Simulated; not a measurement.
Results of a calculation; reference values are marked as such.
Bh8+, configuration [Rn] 5f13.

Code: a radial shooting solver on a logarithmic mesh with Libxc functionals. Model: non-relativistic Kohn-Sham, LB94 model potential, spin-polarised, spherical densities, point nucleus; open shells are filled with parallel spins first (spin-orbit coupling, left out, can overturn this in heavy ions); relativity is left out, which matters for an element this heavy.

Energy parts (eV):
| part | energy |
|---|---|
| kinetic | 1000696.07 |
| electron-nucleus | -2361058.77 |
| Hartree | 376146.08 |
(The LB94 potential has no energy functional, so no total or exchange-correlation energy is given.)

Orbitals (lengths in bohr, moments of r in powers of bohr; r(90%) holds 90 % of the orbital's charge):
orbital  occ.  eigenvalue (eV)   <1/r>      <r^2>  r(90%)
1s down     1        -137862.5   106.5  0.0002658  0.0251
1s up       1        -137862.5   106.5  0.0002658  0.0251
2s down     1        -24775.63   25.42   0.004034  0.0898
2s up       1        -24775.62   25.42   0.004034  0.0898
2p down     3        -24104.85   25.49   0.002948  0.0795
2p up       3        -24104.84   25.49   0.002948  0.0795
3s up       1        -6663.353   10.15    0.02374   0.210
3s down     1        -6663.191   10.15    0.02374   0.210
3p up       3        -6321.290   10.13    0.02149   0.202
3p down     3        -6321.153   10.13    0.02149   0.202
3d up       5        -5679.307   10.10    0.01602   0.180
3d down     5        -5679.232   10.10    0.01602   0.180
4s up       1        -1918.232   4.729     0.1012   0.425
4s down     1        -1918.195   4.728     0.1012   0.425
4p up       3        -1751.053   4.665     0.1000   0.426
4p down     3        -1751.004   4.665     0.1000   0.426
4d up       5        -1436.572   4.541    0.09563   0.423
4d down     5        -1436.486   4.541    0.09564   0.423
4f up       7        -994.3835   4.359    0.08262   0.406
4f down     7        -994.2256   4.359    0.08263   0.406
5s up       1        -533.2984   2.304     0.3944   0.834
5s down     1        -532.8583   2.305     0.3942   0.834
5p up       3        -462.2278   2.221     0.4179   0.864
5p down     3        -461.7686   2.222     0.4177   0.863
5d up       5        -333.9034   2.041     0.4790   0.937
5d down     5        -333.4084   2.042     0.4787   0.937
5f up       7        -173.1433   1.686     0.6781    1.15
5f down     6        -172.6054   1.687     0.6779    1.15
6s up       1        -172.4686   1.063      1.673    1.72
6s down     1        -171.9974   1.061      1.677    1.72
6p up       3        -148.6279  0.9843      1.925    1.85
6p down     3        -148.2093  0.9826      1.930    1.85

The highest occupied level is 6p down at -148.21 eV. The density falls to 0.001 e/bohr^3 at r = 2.71 bohr.

Time and hardware: the run behind this took 0.2 s of wall time on one thread (processor not recorded).
